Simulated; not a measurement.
CH13ClSi4, closed shell: at a first-order saddle point.

in.yaml

```yaml
crystal:
  periodic: [false, false, false]
  atoms:
    - {symbol: Si, position_ang: [-0.254176, -0.053694, -0.265740]}
    - {symbol: Si, position_ang: [1.858441, -0.182676, 1.359015]}
    - {symbol: Si, position_ang: [-0.171386, 1.873261, -1.574628]}
    - {symbol: Si, position_ang: [-2.207825, -0.664021, 0.849476]}
    - {symbol: C, position_ang: [0.568189, -1.528510, -1.118201]}
    - {symbol: H, position_ang: [0.465603, 0.678574, 1.111925]}
    - {symbol: Cl, position_ang: [-0.768504, 2.067910, 1.520637]}
    - {symbol: H, position_ang: [2.856373, -0.028531, 0.277792]}
    - {symbol: H, position_ang: [1.641082, -1.598989, 1.728820]}
    - {symbol: H, position_ang: [2.188685, 0.649421, 2.535926]}
    - {symbol: H, position_ang: [-1.474172, 2.573233, -1.527828]}
    - {symbol: H, position_ang: [0.951346, 2.729261, -1.122041]}
    - {symbol: H, position_ang: [0.106293, 1.461451, -2.985844]}
    - {symbol: H, position_ang: [-2.658493, -1.982320, 0.304366]}
    - {symbol: H, position_ang: [-1.917026, -0.844634, 2.292336]}
    - {symbol: H, position_ang: [-3.264501, 0.342126, 0.604556]}
    - {symbol: H, position_ang: [0.636494, -2.420153, -0.492817]}
    - {symbol: H, position_ang: [-0.104246, -1.765504, -1.952697]}
    - {symbol: H, position_ang: [1.547722, -1.306305, -1.545054]}
basis:
  gaussian: {orbitals: "def2-QZVPP.json"}
correlation: {method: mp2}
```

The basis file named in the input lies beside it (Basis Set Exchange, JSON).

Run by:

```bash
dft run in.yaml --threads 4 --pin off --events-out ev --progress --plain --max-ram 66560MiB --backend cuda --devices 0, --max-vram 37GiB
```

The run's output:

```
Functional definition: HF
  name "HF"
  cite "Fock, Z. Phys. 61, 126 (1930) doi:10.1007/BF01340294"
  parent pbe
  exchange = exact_x
  correlation = 0
4627 factors; integrals over basis functions are off by at most 9.1e-4 eV
mean field evaluation 1: about -45185.2935 eV, gradient 3.4e1 eV
mean field evaluation 2: about -45185.5213 eV, gradient 3.4e1 eV
mean field evaluation 4: about -45190.2398 eV, gradient 4.3e0 eV
mean field evaluation 8: about -45190.3370 eV, gradient 2.4e-1 eV
mean field -45190.33728476 eV, -1660.7142641041 hartree, gradient 2.4e-6 eV, S^2 0.000000; 0 other end points of the search recorded, 0 dependent functions left out
26 core orbitals not correlated: weight in the atoms' cores, before any rotation towards them, 1.000 or more for the frozen orbitals, at most 0.000 for the correlated occupied ones
reference -45190.33728476 eV, -1660.7142641041 hartree; 20, 20 occupied and 751, 751 virtual orbitals, 4627 factors
second order -27.01245523 eV of doubles, -0.00000000 eV of singles
Total energy: -45217.34973998 eV, -1661.7069535239 hartree
```

The lines “mean field evaluation” count trial sets of orbitals through the whole run, from several starts and some on an approximate energy, so they need not fall steadily or lie above the final value.

The run took 13 s on 4 CPU threads of an AMD EPYC 7R13 and a share of one NVIDIA H100 (shared host), with 1.4 GiB of host memory at its peak.
